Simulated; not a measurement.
Coherent X-ray form factor from a spherical all-electron density. Method: Dirac Kohn-Sham, RPBE, spin-unpolarised, spherical densities, finite nucleus; Fermi nuclear charge, rms radius of each element as measured or else 0.836 A^(1/3) + 0.57 fm; computed with a radial shooting solver on a logarithmic mesh with Libxc functionals.

| sin(theta)/lambda (1/angstrom) | f0 (electrons) |
|---|---|
| 0.05 | 96.784 |
| 0.1 | 93.600 |
| 0.15 | 89.307 |
| 0.2 | 84.542 |
| 0.25 | 79.689 |
| 0.3 | 74.999 |
| 0.4 | 66.618 |
| 0.5 | 59.731 |
| 0.6 | 54.081 |
| 0.8 | 45.326 |
| 1 | 38.811 |
| 1.25 | 32.568 |
| 1.5 | 27.543 |
| 2 | 20.034 |

The species is in the configuration that NIST lists as its ground one. Which atom or ion scatters so?

Answer. The einsteinium ion Es+, [Rn] 5f11 7s1. Extrapolating in s^2 from the first two rows gives f0(0) = 97.8, near the electron count 98; among species with that count, the fall with angle is slower the higher Z, and the table is that of Z = 99; from so few rows the species is fixed only to a neighbour or two.

Cost: the run behind this took 0.2 s of wall time on one thread of Arm Neoverse V2. The host was shared with other jobs, which can slow a run.
